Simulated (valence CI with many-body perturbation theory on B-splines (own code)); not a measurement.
Energy levels of Og XXXVII

Calculated by relativistic CI+MBPT: four valence electrons over a frozen Dirac-Fock core [Xe] 4f14 5d10, a basis of 7 s, 7 p, 7 d, 7 f, 4 g, 2 h functions for each j, with the one-electron correlation potential Σ1, the two-electron term Σ2, the three-electron term Σ3, Breit, model QED; selected CI, second order for the rest, scaled by the run's own slope (own B-spline code, finite nucleus).

No measured spectrum was set against this ion. As an estimate, large intervals hold to a few tenths of a per cent, small ones and those within an open d or f shell to about a per cent. The start configuration was taken from a lighter ion of the sequence.

Levels 136 to 180 of 196, with energies above the lowest level, (5f5/2^4) J=4. "Leading %" is the weight of the configuration and term that name the level; weights of strongly mixed levels are sums over their largest components and can fall short. In the jj column 3d3/2^4 stands for four electrons in 3d with j = 3/2. Lifetimes count E1, E2, E3, M1 and M2 decay at the calculated energies, and are blank where another channel may lead or the interval is too uncertain; long ones can be off by a factor of two.

```
No.  Configuration  Term  J  E (cm⁻¹)  Leading %  Lifetime      g                Leading jj
136         5f3 6s   3G°  3    409080         29    639 ns  1.106   5f5/2 5f7/2^2 6s (96 %)
137            5f4    3F  3    410140         67   14.5 μs  1.084      5f5/2 5f7/2^3 (97 %)
138         5f3 6s   3G°  4    412870         33    396 ns  1.038   5f5/2 5f7/2^2 6s (96 %)
139         5f3 6s   5G°  5    413270         40    548 ns  1.106   5f5/2 5f7/2^2 6s (96 %)
140            5f4    1I  6    414310         62   11.2 μs  1.029      5f5/2 5f7/2^3 (95 %)
141        5f2 6s2    3H  4    415660         72   4.57 μs  0.852       5f5/2^2 6s^2 (89 %)
142            5f4    1H  5    416700         43   12.8 μs  1.039      5f5/2 5f7/2^3 (74 %)
143         5f3 6s   3I°  7    416740         44    654 ns  1.021   5f5/2 5f7/2^2 6s (97 %)
144         5f3 6s   3S°  1    417520         35   1.22 μs  1.126   5f5/2 5f7/2^2 6s (98 %)
145         5f3 6s   1H°  5    421210         39    329 ns  1.107   5f5/2 5f7/2^2 6s (92 %)
146         5f3 6s   3P°  0    422540         70    483 ns         5f5/2 5f7/2^2 6s (100 %)
147            5f4    3P  1    423690         83   7.15 μs  1.359      5f5/2 5f7/2^3 (97 %)
148         5f3 6s   3D°  3    423760         42    516 ns  1.169   5f5/2 5f7/2^2 6s (98 %)
149            5f4    1D  2    424240         38   7.16 μs  1.085            5f7/2^4 (61 %)
150         5f3 6s   3I°  6    425800         39   1.08 μs  1.138   5f5/2 5f7/2^2 6s (97 %)
151         5f3 6s   3G°  4    429050         32    481 ns  1.053   5f5/2 5f7/2^2 6s (95 %)
152         5f3 6s   1D°  2    430230         45    319 ns  1.044   5f5/2 5f7/2^2 6s (97 %)
153         5f3 6s   1P°  1    431470         26    398 ns  1.199   5f5/2 5f7/2^2 6s (99 %)
154         5f3 6s   3I°  7    432100         82    824 ns  1.114   5f5/2 5f7/2^2 6s (99 %)
155        5f2 6s2    3F  2    432760         46    752 ns  0.884       5f5/2^2 6s^2 (70 %)
156         5f3 6s   3L°  9    434890        100    889 ns  1.107  5f5/2 5f7/2^2 6s (100 %)
157            5f4    3H  5    435170         36   14.6 μs  1.077            5f7/2^4 (70 %)
158         5f3 6s   5D°  2    435260         36    542 ns  1.174   5f5/2 5f7/2^2 6s (98 %)
159            5f4    1S  0    435770         74   5.84 μs             5f5/2 5f7/2^3 (43 %)
160         5f3 6s   3I°  5    438590         35    510 ns  1.012   5f5/2 5f7/2^2 6s (99 %)
161         5f3 6s   1I°  6    441310         65    663 ns  1.007   5f5/2 5f7/2^2 6s (97 %)
162            5f4    1D  2    441500         46   1.47 μs  1.063      5f5/2 5f7/2^3 (37 %)
163         5f3 6s   3F°  3    444440         37    393 ns  1.135   5f5/2 5f7/2^2 6s (97 %)
164         5f3 6s   3D°  1    444460         73    286 ns  0.759   5f5/2 5f7/2^2 6s (97 %)
165         5f3 6s   1L°  8    445630         62    588 ns  1.005   5f5/2 5f7/2^2 6s (98 %)
166         5f3 6s   3F°  4    447370         33    399 ns  1.230   5f5/2 5f7/2^2 6s (83 %)
167         5f3 6s   3D°  2    448540         42    245 ns  0.878   5f5/2 5f7/2^2 6s (96 %)
168         5f3 6s   3D°  3    460900         40    177 ns  1.111   5f5/2 5f7/2^2 6s (91 %)
169            5f4    3H  6    461080         51   10.1 μs  1.113            5f7/2^4 (91 %)
170         5f3 6s   3G°  5    462390         71    294 ns  1.151   5f5/2 5f7/2^2 6s (94 %)
171            5f4    3F  4    464120         43   11.9 μs  1.137            5f7/2^4 (92 %)
172         5f3 6s   3G°  4    467240         50    332 ns  1.053   5f5/2 5f7/2^2 6s (94 %)
173            5f4    1G  4    470620         33   8.33 μs  1.052            5f7/2^4 (82 %)
174         5f3 6s   1G°  4    476170         51    219 ns  1.100   5f5/2 5f7/2^2 6s (92 %)
175         5f3 6s   3G°  3    478710         38    255 ns  0.942   5f5/2 5f7/2^2 6s (94 %)
176        5f2 6s2    3P  0    485090         67   1.28 μs              5f5/2^2 6s^2 (91 %)
177         5f3 6s   3K°  8    496530         51    803 ns  1.147         5f7/2^3 6s (91 %)
178            5f4    1D  2    500550         42   3.69 μs  1.062            5f7/2^4 (76 %)
179         5f3 6s   3D°  3    510920         38    211 ns  1.168   5f5/2 5f7/2^2 6s (75 %)
180         5f3 6s   3F°  2    511050         64    293 ns  0.800   5f5/2 5f7/2^2 6s (87 %)
```

Where two levels of one J and parity lie close, their mixing, g and order are uncertain.

Time and hardware: the run behind this took 4.1 min on one thread of Intel Xeon at 2.3 GHz. The host was shared, so the time is rough.
